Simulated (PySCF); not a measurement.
Orbital gap (eV) of eight silicon and germanium compounds: PBE beside B3LYP, computed with PySCF for isolated molecules in the bases named; differences from unrounded values. The eight are the first of their class met in an unordered collection, after screening for sound electronic states; none was chosen by its value. Each molecule has one DFT geometry for both levels.

```
molecule                                                    basis  B3LYP   PBE  difference
------------------------------------------------------  ---------  -----  ----  ----------
ClH₇OSi₃, SMILES [SiH3]O[SiH2][SiH2]Cl                  def2-TZVP   6.43  4.72       -1.72
C₄H₇FSi, SMILES C=C/C=C\[SiH2]F                         def2-TZVP   5.17  3.70       -1.47
B(H)(Me)(OSiH3) (CH₇BOSi), SMILES CBO[SiH3]             def2-TZVP   7.76  5.73       -2.04
C2H8O2Si, SMILES CO[SiH2]OC                             def2-TZVP   8.33  6.43       -1.91
methyl(prop-2-ynyl)silane (C4H8Si), SMILES C#CC[SiH2]C  def2-TZVP   7.60  6.13       -1.48
C₃H₈FNSi, SMILES C=C(F)C[SiH2]N                         def2-TZVP   6.90  5.18       -1.72
C2H9NSi3, SMILES [SiH3]C#C[SiH2]N[SiH3]                 def2-TZVP   6.29  4.50       -1.79
C₄H₁₁NSi, SMILES CNC1([SiH3])CC1                        def2-TZVP   6.55  4.86       -1.69
```

PBE lies below B3LYP in 8 and above it in 0 of the eight; the mean signed difference is -1.73 and the largest -2.04 eV.
